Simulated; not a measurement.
CH4Si, SMILES `C[SiH]` (charge 0, multiplicity 3).

Cartesian coordinates (Å):
SMILES: [SiH]C
```xyz
6

C     -0.5958     0.0480    -0.0178
Si     1.2149     0.5174    -0.2454
H     -1.2363     0.8540    -0.3803
H     -0.8193    -0.1181     1.0386
H     -0.8318    -0.8570    -0.5824
H      2.2684    -0.4442     0.1873
```
Charge 0, spin multiplicity 3.

Give the CASSCF energy and the corrected energy for frozen-core SC-NEVPT2@CASSCF(2e,2o)/cc-pVTZ // PBE0-D3(BJ)/def2-TZVP.


```yaml
CASSCF energy: -329.0795 Ha
corrected_energy: -329.3452 Ha
```
